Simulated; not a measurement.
Values are calculated unless marked as measured or tabulated.
Po IV, configuration [Hg] 6p1 (the NIST ground configuration).

Code: a radial shooting solver on a logarithmic mesh with Libxc functionals. Model: scalar-relativistic Kohn-Sham, BLYP, spin-polarised, spherical densities, finite nucleus; open shells are filled with parallel spins first (spin-orbit coupling, left out, can overturn this in heavy ions); Fermi nuclear charge, rms radius 5.5628 fm.

Energy parts (eV):
part                       energy
total                  -603675.25
kinetic                 686667.68
electron-nucleus      -1507943.68
Hartree                 228565.00
exchange-correlation    -10964.24

Orbitals (lengths in bohr, moments of r in powers of bohr; r(max) is where P^2 peaks; r(90%) holds 90 % of the orbital's charge):
orbital,occ.,eigenvalue (eV),r(max),<r^2>,<r>,r(90%)
1s up,1,-93248.40,0.009481,0.0003356,0.01554,0.0285
1s down,1,-93248.38,0.009481,0.0003356,0.01554,0.0285
2s up,1,-16855.44,0.05526,0.005075,0.06539,0.102
2s down,1,-16855.43,0.05526,0.005075,0.06539,0.102
2p up,3,-14388.87,0.04622,0.004358,0.05967,0.0974
2p down,3,-14388.85,0.04622,0.004358,0.05967,0.0974
3s up,1,-4112.797,0.1559,0.03258,0.1687,0.248
3s down,1,-4112.784,0.1559,0.03258,0.1687,0.248
3p up,3,-3410.221,0.1565,0.03395,0.1711,0.256
3p down,3,-3410.206,0.1565,0.03395,0.1711,0.256
3d up,5,-2713.692,0.1275,0.02814,0.1551,0.240
3d down,5,-2713.678,0.1275,0.02814,0.1551,0.240
4s up,1,-978.4861,0.3496,0.1546,0.3701,0.530
4s down,1,-978.4634,0.3496,0.1546,0.3701,0.530
4p up,3,-748.2244,0.3696,0.1776,0.3954,0.572
4p down,3,-748.2004,0.3696,0.1776,0.3954,0.572
4d up,5,-487.9252,0.3748,0.1979,0.4143,0.616
4d down,5,-487.8984,0.3748,0.1979,0.4143,0.616
4f up,7,-202.1646,0.3345,0.2190,0.4290,0.677
4f down,7,-202.1344,0.3345,0.2190,0.4290,0.677
5s up,1,-200.7184,0.7527,0.7325,0.8089,1.15
5s down,1,-200.6535,0.7527,0.7324,0.8089,1.15
5p up,3,-135.0532,0.8389,0.9527,0.9200,1.32
5p down,3,-134.9852,0.8390,0.9518,0.9196,1.32
5d up,5,-61.8957,0.9963,1.560,1.166,1.74
5d down,5,-61.7309,0.9959,1.549,1.162,1.73
6s up,1,-43.8934,1.746,4.173,1.934,2.76
6s down,1,-43.2029,1.738,4.156,1.929,2.76
6p up,1,-30.3750,2.118,6.259,2.366,3.39
6p down,0,-29.6137,2.113,6.327,2.377,3.42

The highest occupied level is 6p up at -30.375 eV. For comparison, the ionisation energy in NIST's Atomic Spectra Database is 36 eV (theoretical). In exact Kohn-Sham theory the highest level is minus the ionisation energy, but local and semilocal functionals leave it too shallow, through self-interaction and a potential that decays too fast; potentials with the right tail come closer.

Run time: the calculation behind this took 0.36 s on one thread (processor not recorded).
